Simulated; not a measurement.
Results at the PBE0-D4/def2-TZVP geometry: LUMO energy (PBE/def2-TZVPP) -3.90 eV; size of the dipole moment (B3LYP/def2-TZVPP) 6.98 D; HOMO energy (B3LYP/def2-TZVPP) -8.05 eV.

Each molecule was computed in one conformer, which needn't be the lowest.

(1) Which molecule gave them?
A. `CC1=CC(C(F)(F)F)=[O+][Ti-]([OH])([Cl])([Cl])[O]1`
B. `CC1=CC(C)=[O+][B-](O)(F)O1`
C. `[CH3][Al-]1([Cl])[O]C=CC=[O+]1`
D. `[OH][Ti-]1([F])([F])[O]C=CC=[O+]1`

Results:

(1) A. The others give `[OH][Ti-]1([F])([F])[O]C=CC=[O+]1`: -3.54, 4.54, -7.75; `CC1=CC(C)=[O+][B-](O)(F)O1`: -2.97, 6.70, -7.50; `[CH3][Al-]1([Cl])[O]C=CC=[O+]1`: -3.51, 5.10, -7.61.

B3LYP here is the variant with VWN-RPA as its local correlation; programs differ in this.

Wall times of runs on species here: PBE0-D4/def2-TZVP vibrational analysis (2 runs), 1.7 to 2 min each. They ran on one NVIDIA H100 GPU, with 2 to 4 threads of AMD EPYC 7R13. Shared hosts and GPUs; development build.
